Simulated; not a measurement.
Ionisation ladder of tin, from Sn to Sn21+. Each ion is in the ground configuration listed by NIST, and IE = E(next ion) - E(this ion). All-electron calculation, scalar-relativistic Kohn-Sham, PBEsol, spin-polarised, spherical densities, finite nucleus; open shells are filled with parallel spins first (spin-orbit coupling, left out, can overturn this in heavy ions); Fermi nuclear charge, rms radius 4.6519 fm. Program: a radial shooting solver on a logarithmic mesh with Libxc functionals.

species      configuration  E (hartree)  IE, Delta-SCF (eV)  -e(HOMO) (eV)     HOMO  <r> HOMO (bohr)  IE, NIST (eV)       kind  error (eV)
Sn       [Kr] 4d10 5s2 5p2  -6174.31611               7.339          4.172    5p up             3.19          7.344       exp.      -0.005
Sn+      [Kr] 4d10 5s2 5p1  -6174.04640              14.192         10.662    5p up             2.88         14.633       exp.      -0.441
Sn2+         [Kr] 4d10 5s2  -6173.52486              30.682         26.160       5s             2.21         30.506       exp.      +0.176
Sn3+         [Kr] 4d10 5s1  -6172.39733              41.376         36.568    5s up             2.11          40.74       exp.      +0.636
Sn4+             [Kr] 4d10  -6170.87677              76.776         67.659       4d             1.07          77.03       exp.      -0.254
Sn5+              [Kr] 4d9  -6168.05532              95.683         86.090  4d down             1.04             94     theory      +1.683
Sn6+              [Kr] 4d8  -6164.53904              115.48         105.46  4d down             1.01            113     theory        +2.6
Sn7+              [Kr] 4d7  -6160.29531              136.06         125.67  4d down            0.982            135     theory        +1.1
Sn8+              [Kr] 4d6  -6155.29519              157.33         146.62  4d down            0.958            156     theory        +1.3
Sn9+              [Kr] 4d5  -6149.51334              185.72         174.26    4d up            0.932            184     theory        +1.7
Sn10+             [Kr] 4d4  -6142.68824              209.17         197.38    4d up            0.912            208     theory        +1.2
Sn11+             [Kr] 4d3  -6135.00129              233.28         221.17    4d up            0.894            232     theory        +1.3
Sn12+             [Kr] 4d2  -6126.42858              257.98         245.59    4d up            0.876            258     theory        0.0
Sn13+             [Kr] 4d1  -6116.94807              283.22         270.57    4d up            0.859            282     theory        +1.2
Sn14+                 [Kr]  -6106.54002              383.45         369.91       4p            0.791            379     theory        +4.5
Sn15+    [Ar] 3d10 4s2 4p5  -6092.44841              410.84         397.27  4p down            0.781            407     theory        +3.8
Sn16+    [Ar] 3d10 4s2 4p4  -6077.35041              438.06         424.65  4p down            0.772            437     theory        +1.1
Sn17+    [Ar] 3d10 4s2 4p3  -6061.25184              474.04         459.73    4p up            0.762            466     theory        +8.0
Sn18+    [Ar] 3d10 4s2 4p2  -6043.83106              502.96         488.65    4p up            0.753            506     theory        -3.0
Sn19+    [Ar] 3d10 4s2 4p1  -6025.34768              531.63         517.52    4p up            0.745            537     theory        -5.4
Sn20+        [Ar] 3d10 4s2  -6005.81082              611.99         597.85       4s            0.714            608     theory        +4.0
Sn21+        [Ar] 3d10 4s1  -5983.32042              645.40         631.07    4s up            0.707          642.4  semi-emp.        +3.0

Reference values: NIST Atomic Spectra Database (exp. = measured, semi-emp. = semi-empirical, theory = theoretical value adopted there). The ionisation energy per charge of the ion left behind rises most, in proportion, at Sn4+ ([Kr] 4d10), from 10.344 to 15.355 eV. Against the entries that are not theoretical the mean signed error is -0.1 % and the largest -3.0 %. Open shells are spherical and high-spin; term and fine-structure splittings are not resolved. Spin-orbit splitting is averaged out at the scalar-relativistic level.

Time and hardware: 23 timed runs behind this needed 0.13 to 0.22 s of wall time each (median 0.18 s), on one thread (processor not recorded).
